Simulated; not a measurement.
Harmonic frequencies (cm⁻¹) at PBE0-D4/def2-TZVP from the program: 74, 80, 243, 318, 480, 504, 575, 676, 749, 830, 909, 935, 938, 976, 1275, 1769, 2219, 2224, 2251, 2262, 3084.

Question: Which molecule is it?
A. `O=C=C=C[SiH3]`
B. `C=C1[SiH2]C1=O`
C. `C#CC(=O)[SiH3]`
D. `NC1(F)C=C1`

Answer: A.

Wall times of runs on species here: PBE0-D4/def2-TZVP vibrational analysis (4 runs), 2.5 to 3 min each. They ran on 2 threads of Arm Neoverse V1 or Arm Neoverse V2. Shared hosts; development build.
